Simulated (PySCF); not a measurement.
Input for PySCF:
```python
from pyscf import gto, scf, dft

mol = gto.Mole()
mol.atom = '''
    B     1.27329381    0.22289074    0.81564376
    H     1.85310772   -0.71809117    1.21289129
    H     1.95873847    0.84540430    0.03884149
    H     1.21768215    1.24384382    1.45714512
    C    -0.02546032   -1.08672948   -0.87067591
    N    -0.14078104   -0.15794898    0.27480478
    C    -0.99920290    0.98803570   -0.08092066
    H    -1.01248517   -1.40664584   -1.20433416
    H     0.47539014   -0.58970878   -1.69931072
    H     0.55094220   -1.96584426   -0.59151876
    H    -0.61907518   -0.67330121    1.01956030
    H    -1.97457455    0.64664234   -0.42664603
    H    -0.53486279    1.56473490   -0.87874997
    H    -1.14788538    1.63631765    0.77984863
'''
mol.basis = 'sto-3g'
mol.charge = 1
mol.spin = 1
mol.verbose = 5
mol.build()

mf = dft.UKS(mol)
mf.xc = 'blyp'
mf.disp = 'd3bj'
mf.kernel()
```

Q: Predict the Mulliken (on the basis functions themselves) charges in atom order from BLYP-D3BJ/STO-3G (PySCF).

A: B1 0.10, H2 0.03, H3 0.16, H4 0.13, C5 -0.15, N6 -0.26, C7 -0.15, H8 0.15, H9 0.14, H10 0.15, H11 0.30, H12 0.14, H13 0.14, H14 0.14

Q: Give the HOMO energy at the level BLYP-D3BJ/STO-3G.

A: -13.20 eV

Q: What is the computed number of basis functions (BLYP-D3BJ/STO-3G)?

A: 30

These values belong to the state on which the SCF converged, which isn't shown to be the lowest.
